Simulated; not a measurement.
# A geometry optimisation of C2H6MgSn with B3LYP-D3(BJ)/def2-SVP

The starting geometry of this gas-phase singlet was optimised with GFN2-xTB.

```xyz
10

C    -0.5754    1.0011    0.2847
C    -1.2620    0.9015   -0.8499
Mg   -0.0243   -1.4125   -0.2421
Sn    1.6417    0.6333    0.5856
H    -2.3153    1.1607   -0.9248
H     1.5858   -0.6169   -1.0390
H     1.1470   -0.9397    1.6257
H    -0.7738    0.6556   -1.7911
H    -1.1476    1.3412    1.1524
H    -0.9420   -2.6317   -0.5341
```

**Question.** Where would you expect an optimisation with B3LYP-D3(BJ)/def2-SVP to take it?

**Answer.** A new bond forms, giving a structure with H6 bridging Mg3 and Sn4, H7 bridging Mg3 and Sn4, given below by its coordinates. Contacts that close: Mg3–H7 (2.25 → 2.03 Å).

The energy falls by 0.35 eV over 12 steps:

```tsv
step	E − E(last) (eV)
1	0.354
2	0.073
3	0.047
5	0.007
6	0.002
7	0.000
8	0.000
10	0.000
11	0.000
12	0.000
```

Final geometry (Å):

```xyz
10

C    -0.5738    0.9425    0.2735
C    -1.2416    0.9831   -0.8969
Mg   -0.0581   -1.4589   -0.0922
Sn    1.6967    0.6590    0.5743
H    -2.2993    1.2704   -0.9698
H     1.5103   -0.4900   -0.9178
H     1.1612   -0.9368    1.4392
H    -0.7552    0.7455   -1.8540
H    -1.1503    1.2232    1.1683
H    -0.9558   -2.8455   -0.4574
```

The end wasn't checked by frequencies. Atoms past krypton carry core potentials, without spin–orbit terms. Run with an electronic-structure code, 38 s on 2 threads of Intel(R) Xeon(R) Processor @ 2.70GHz, on a shared host.
